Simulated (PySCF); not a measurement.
**Atomic charges by several schemes**

Compound: W(CtBu)(NH2)3, C5H15N3W (singlet state).
Cartesian coordinates in Å at the PBE0-D3(BJ)/def2-SVP level; atoms count from 1:
```
atom  x, y, z in Å
W1    -0.0080    0.0097   -1.9265
C2    -0.0143    0.0035   -0.1797
C3    -0.0080   -0.0043    1.3084
C4     0.9275    1.1027    1.8126
C5    -1.4335    0.2463    1.8195
C6     0.4882   -1.3702    1.8013
H7     1.9526    0.9473    1.4436
H8     0.9551    1.1142    2.9149
H9     0.5897    2.0898    1.4631
H10   -1.4551    0.2443    2.9221
H11   -2.1212   -0.5327    1.4578
H12   -1.8099    1.2188    1.4682
H13    1.5038   -1.5749    1.4305
H14   -0.1699   -2.1773    1.4462
H15    0.5088   -1.3998    2.9035
N16    1.9095   -0.1025   -2.3415
H17    2.6916   -0.1592   -1.6995
H18    2.2511   -0.1337   -3.3009
N19   -0.8666    1.7267   -2.3501
H20   -1.2282    2.4261   -1.7118
H21   -1.0097    2.0338   -3.3112
N22   -1.0592   -1.5935   -2.3604
H23   -1.5004   -2.2498   -1.7267
H24   -1.2516   -1.8658   -3.3233
```

Density: PBE0/pcSseg-1 (def2-TZVP on W) (PySCF); schemes: Mulliken and ESP-fitted. Isolated species at its PBE0-D3(BJ)/def2-SVP geometry, gas phase. Atoms past krypton carry effective core potentials; spin–orbit coupling is left out.

**Question.** Give the atomic charges in each scheme.

**Answer.** In e:

```csv
atom,environment,Mulliken,ESP-fitted
W1,tungsten bonded to C and 3 N,+0.794,+2.114
C2,carbon bonded to C and W,-0.048,-1.107
C3,carbon bonded to 4 C,-0.604,+1.139
C4,carbon bonded to C and 3 H,-0.159,-0.621
C5,carbon bonded to C and 3 H,-0.159,-0.654
C6,carbon bonded to C and 3 H,-0.159,-0.621
H7,hydrogen on C4,+0.113,+0.146
H8,hydrogen on C4,+0.105,+0.113
H9,hydrogen on C4,+0.115,+0.145
H10,hydrogen on C5,+0.105,+0.122
H11,hydrogen on C5,+0.115,+0.153
H12,hydrogen on C5,+0.113,+0.156
H13,hydrogen on C6,+0.115,+0.145
H14,hydrogen on C6,+0.113,+0.147
H15,hydrogen on C6,+0.105,+0.113
N16,nitrogen bonded to W and 2 H,-0.592,-1.415
H17,hydrogen on N16,+0.196,+0.473
H18,hydrogen on N16,+0.175,+0.450
N19,nitrogen bonded to W and 2 H,-0.593,-1.432
H20,hydrogen on N19,+0.196,+0.478
H21,hydrogen on N19,+0.175,+0.457
N22,nitrogen bonded to W and 2 H,-0.592,-1.447
H23,hydrogen on N22,+0.196,+0.485
H24,hydrogen on N22,+0.175,+0.461
```

Mean size of the charges over all atoms: ESP-fitted 0.608 e, Mulliken 0.242 e. Each set sums to the total charge, 0, to within 0.001 e. The ESP scheme fits charges at the nuclei, held to the total charge, to the electrostatic potential on points at 1.4 to 2.0 times the van der Waals radii. The Mulliken scheme gives each basis function's population to the atom it is centred on and halves the overlap population of two atoms between them.

Lowest charge. The schemes don't all agree: Mulliken C3 (-0.604); ESP-fitted N22 (-1.447).

Highest charge. All schemes agree: Mulliken W1 (+0.794); ESP-fitted W1 (+2.114).

**Question.** Sum the charges by element, for elements with more than one atom.

**Answer.** 
```
element  atoms  Mulliken  ESP-fitted
      C      5    -1.128      -1.865
      H     15    +2.111      +4.045
      N      3    -1.777      -4.293
```

Timing: the PBE0/pcSseg-1 W:def2-TZVP NMR shielding run behind this (24 atoms in its input) took 3.8 min of wall time on one thread of Intel Xeon at 2.5 GHz, with a peak memory of 1.4 GiB. The host was shared with other jobs, which can slow a run.
